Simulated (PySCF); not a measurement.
C2H2N, SMILES [CH2-]C#N, charge -1. Heavy atoms are numbered as in [CH2-:1][C:2]#[N:3]. Hydrogens are named by the atom that carries them.

Geometry optimised at r2SCAN-D4/def2-TZVPD.

All values below come from HF/def2-TZVPD (PySCF).

ESP charges are fitted to the potential on shells at 1.4 to 2.0 van der Waals radii. Atomic charges (e), one atom of each kind:

```csv
atom,ESP fit,IAO,meta-Löwdin
C1 (CH2),-1.44,-0.79,-0.70
C2,0.76,0.19,0.14
N3,-0.88,-0.59,-0.55
H on C1,0.28,0.10,0.06
```
